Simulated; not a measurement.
In, 49 electrons, occupied as [Kr] 4d10 5s2 6p1 (not the ground configuration).

All-electron calculation, scalar-relativistic Kohn-Sham, LDA (Slater exchange, Perdew-Wang correlation), spin-polarised, spherical densities, point nucleus; open shells are filled with parallel spins first (spin-orbit coupling, left out, can overturn this in heavy ions). Program: a radial shooting solver on a logarithmic mesh with Libxc functionals.

Energy parts (eV):
part                       energy
total                 -159902.705
kinetic                166625.845
electron-nucleus      -386568.747
Hartree                 64234.434
exchange-correlation    -4194.236

Orbitals (lengths in bohr, moments of r in powers of bohr; r(max) is where P^2 peaks):
orbital  occ.  eigenvalue (eV)   r(max)
1s up       1        -27725.57  0.01924
1s down     1        -27725.57  0.01924
2s up       1        -4155.957   0.1087
2s down     1        -4155.956   0.1087
2p up       3        -3732.979  0.08694
2p down     3        -3732.978  0.08694
3s up       1        -791.6507   0.3159
3s down     1        -791.6493   0.3159
3p up       3        -653.1260   0.3091
3p down     3        -653.1244   0.3091
3d up       5        -437.3964   0.2579
3d down     5        -437.3950   0.2579
4s up       1        -123.8665   0.7689
4s down     1        -123.8636   0.7689
4p up       3         -82.4547   0.8150
4p down     3         -82.4513   0.8150
4d up       5         -23.1028   0.9311
4d down     5         -23.0938   0.9310
5s up       1         -12.2323    2.108
5s down     1         -12.1944    2.107
6p up       1          -1.1752    9.135
6p down     0          -0.8996    9.346

The highest occupied level is 6p up at -1.175 eV. The density falls to 0.001 e/bohr^3 at r = 3.98 bohr. Summed over all electrons, <r^2> = 150.6 bohr^2, which gives a Langevin (diamagnetic) susceptibility term of -119 x 10^-6 cm^3/mol. Spin moment in Bohr magnetons: 1.

Time and hardware: the calculation behind this took 0.28 s of wall time on one thread (processor not recorded).
